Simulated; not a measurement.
Charge is removed step by step from the 2s level of Ne3+, starting from [He] 2s2 2p3. Level of theory: scalar-relativistic Kohn-Sham, PBE, spin-unpolarised, spherical densities, finite nucleus; Fermi nuclear charge, rms radius 3.0055 fm (a radial shooting solver on a logarithmic mesh with Libxc functionals). At the starting occupation the eigenvalue is -103.35 eV. Estimate the energy to remove one whole electron from this level, the eigenvalue at the end, and how far E(n) bends from a straight line.

Answer. Delta-SCF 116.54 eV; final eigenvalue -129.98 eV; the deviation from the straight line is -3.331 eV at 0.5 electron removed, the largest on the grid computed. Slater's transition state (half an electron removed) gives 116.48 eV. Integrating minus the eigenvalue over the occupation (Janak's theorem) gives 116.54 eV. In this scalar-relativistic scheme the density is built from large components alone, so the theorem holds only approximately. The mean slope of the eigenvalue, de/dn, is 26.6 eV per electron.

Cost: 5 timed runs behind this took 0.02 to 0.03 s of wall time each (median 0.03 s), on one thread (processor not recorded).
